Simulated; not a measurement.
Kinetic energies: the exact non-interacting value of the Kohn-Sham orbitals and orbital-free approximations, as 100 (|E| - |E exact|)/|E exact|, negative where the magnitude is too small. Species: Se22+ [Ne] 3s2; Ne3+ [He] 2s2 2p3; Rg [Rn] 5f14 6d10 7s1; Si3+ [Ne] 3s1; Ca+ [Ar] 4s1. Calculated with a radial shooting solver on a logarithmic mesh with Libxc functionals: non-relativistic Kohn-Sham, r2SCAN, spin-polarised, spherical densities, point nucleus; meta-GGA in the generalised Kohn-Sham scheme. Every spin shell is full or empty, so the densities are truly spherical. Functionals are evaluated on that one density, not self-consistently.

| functional | Se22+ | Ne3+ | Rg | Si3+ | Ca+ |
|---|---|---|---|---|---|
| exact (hartree) | 2102.65 | 124.118 | 40075.5 | 286.874 | 676.663 |
| Thomas-Fermi | -6.67 | -8.57 | -4.14 | -7.50 | -6.92 |
| von Weizsacker | -44.42 | -24.35 | -68.30 | -36.10 | -43.27 |
| TF + vW | +48.91 | +67.08 | +27.56 | +56.39 | +49.81 |
| TF + vW/9 | -0.49 | -0.16 | -0.62 | -0.40 | -0.61 |
| TF + vW/5 | +4.45 | +6.56 | +2.20 | +5.28 | +4.43 |
| LC94 | +0.21 | +0.19 | +0.05 | +0.24 | +0.11 |
| APBEK | +0.31 | +0.26 | +0.06 | +0.36 | +0.23 |
| revAPBEK | +0.62 | +0.83 | +0.17 | +0.76 | +0.54 |
| Perdew 92 | -0.48 | -0.14 | -0.61 | -0.39 | -0.60 |
| Thakkar | -0.12 | +0.18 | -0.85 | +0.08 | -0.18 |
| Pearson | -1.30 | -2.72 | -0.74 | -1.67 | -1.38 |
| LKT | +27.60 | +41.48 | +14.09 | +32.82 | +28.02 |
| DePristo-Kress | +0.11 | -0.44 | -0.19 | +0.15 | +0.05 |
| Ernzerhof | +0.07 | +1.18 | -0.44 | +0.36 | -0.08 |

Cost: 5 timed runs behind this took 0.1 to 0.43 s of wall time each (median 0.13 s), on one thread (processor not recorded).
